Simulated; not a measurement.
Cu(tfac)(CO) (C6H4CuF3O3). Charge 0, multiplicity 3. Geometry PBE-D4/def2-SVP, that of the neutral singlet; atoms count from 1.

```xyz
17

Cu    1.867    1.122    0.813
O     0.905    1.230   -0.880
C    -0.123    0.528   -1.175
C    -0.712    0.771   -2.546
C    -0.726   -0.434   -0.321
C    -0.269   -0.743    0.972
C    -1.072   -1.822    1.740
F    -1.090   -2.987    1.049
F    -2.360   -1.430    1.903
F    -0.551   -2.059    2.950
O     0.721   -0.254    1.604
H     0.060    0.566   -3.315
H    -0.977    1.843   -2.644
H    -1.604    0.152   -2.749
H    -1.607   -0.974   -0.691
C     3.303    1.974    1.442
O     4.234    2.518    1.849
```

Single mean-field runs in def2-TZVP are fitted with def2-universal-jkfit. At PBE0-D4/def2-TZVP a singlet of charge 0 lies 2.94 eV below the triplet at the same geometry.

(1) Estimate the Mulliken populations from the PBE0/def2-TZVP orbitals of the program.

(2) Where does the spin sit?

(3) And the Mayer bond orders between heavy atoms (over 0.3)?

## Answers

(1) 
| atom | charge (e) | spin (α − β) | d electrons |
| --- | --- | --- | --- |
| Cu1 | 0.32 | 0.00 | 9.71 |
| O2 | -0.41 | 0.31 | – |
| C3 | 0.34 | 0.30 | – |
| C4 | -0.38 | -0.04 | – |
| C5 | -0.26 | 0.61 | – |
| C6 | 0.22 | 0.41 | – |
| C7 | 0.45 | -0.02 | – |
| F8 | -0.17 | 0.01 | – |
| F9 | -0.17 | 0.01 | – |
| F10 | -0.15 | 0.00 | – |
| O11 | -0.39 | 0.38 | – |
| H12 | 0.14 | 0.02 | – |
| H13 | 0.14 | 0.02 | – |
| H14 | 0.12 | 0.00 | – |
| H15 | 0.16 | -0.03 | – |
| C16 | 0.09 | 0.00 | – |
| O17 | -0.03 | 0.00 | – |
Mulliken values depend strongly on the basis.

(2) Summed by element: Cu 0.00, O 0.69, C 1.27, F 0.02, H 0.02, of 2 unpaired in all. Largest on single atoms: C5 0.61, C6 0.41, O11 0.38.

(3) Cu1–O2 0.51 (1.95 Å); Cu1–O11 0.50 (1.96 Å); Cu1–C16 0.92 (1.78 Å); O2–C3 1.36 (1.28 Å); C3–C4 1.01 (1.51 Å); C3–C5 1.23 (1.42 Å); C5–C6 1.17 (1.41 Å); C6–C7 1.05 (1.55 Å); C6–O11 1.34 (1.27 Å); C7–F8 1.12 (1.36 Å); C7–F9 1.12 (1.36 Å); C7–F10 1.17 (1.34 Å); C16–O17 2.35 (1.15 Å).
